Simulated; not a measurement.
Species: Nb2+. Configuration: [Kr] 4d3 (the NIST ground configuration). Calculated with a radial shooting solver on a logarithmic mesh with Libxc functionals: scalar-relativistic Kohn-Sham, PBE, spin-polarised, spherical densities, point nucleus; open shells are filled with parallel spins first (spin-orbit coupling, left out, can overturn this in heavy ions).

Local quantities along the radius. ELF = 1/(1 + alpha^2) is the electron localisation function; alpha = (tau - tau_W)/tau_unif compares the Pauli kinetic energy density with that of the uniform gas (summed over spins). tau is taken from the large components.

```
   r/bohr * ELF (the largest magnitude, 0.999, reaches the edge; | marks zero)
 0.002759 |                                                      *
 0.003621 |                                                      *
 0.004753 |                                                      *
 0.006239 |                                                      *
 0.008189 |                                                      *
  0.01075 |                                                      *
  0.01411 |                                                      *
  0.01852 |                                                     *
  0.02431 |                                                   *
   0.0319 |                                          *
  0.04188 |                         *
  0.05497 |                *
  0.07215 |                       *
  0.09546 |                                      *
   0.1253 |                                         *
   0.1645 |                             *
   0.2159 |              *
   0.2834 |                          *
   0.3719 |                                         *
   0.4882 |                                       *
   0.6408 |                 *
   0.8411 |            *
    1.104 |                                      *
    1.449 |                                         *
    1.902 |                           *
    2.497 |          *
    3.277 |  *
    4.302 |*
    5.646 *
```

On this mesh the ELF has minima near r = 0.055, 0.22, 0.73 bohr, which separate the shells, and maxima near 0.13 (0.77), 0.43 (0.78), 1.3 (0.78).

The calculation behind this needed 0.18 s on one thread of Arm Neoverse V2. The host was shared with other jobs.
